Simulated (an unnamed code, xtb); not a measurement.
One start, two levels: [W(O)2F]+ (intended: SMILES [O]=[W+](=[O])[F]), every atom displaced at random, sigma 0.10 A.

```xyz
4

W     -0.3261     0.2606     0.2272
O      0.1511     0.6724    -1.5213
O      1.1258     0.5009     1.1153
F     -0.9507    -1.4338     0.1787
```
Charge +1, spin multiplicity 1.

With GFN2-xTB as run in xtb 6.7.1 the first stationary point (minimum) lies 17.26 kJ/mol below the start; the intended bonds are there; point group Cs.

Problem. What does PBE0/def2-TZVP with def2 ECPs, restricted in the unnamed code give from the same start?

Solution. The same connectivity: the first stationary point (minimum) lies 102.6 kJ/mol below the start; the intended bonds are there; point group Cs.
Bonds (Å): W1–O2 1.667, W1–O3 1.667, W1–F4 1.807; angles (°): O2–W1–O3 103.6, O2–W1–F4 105.8, O3–W1–F4 105.8. Spin–orbit coupling is left out, which matters for heavy atoms. Bonds are judged by distance (1.2 times the sum of covalent radii, 1.32 for bridging hydrogen, 1.5 where pieces are held stiffly; atoms across a flat four-ring of two O, N, S or halogen bridges, and doubly bridged s-block atoms, are not joined).
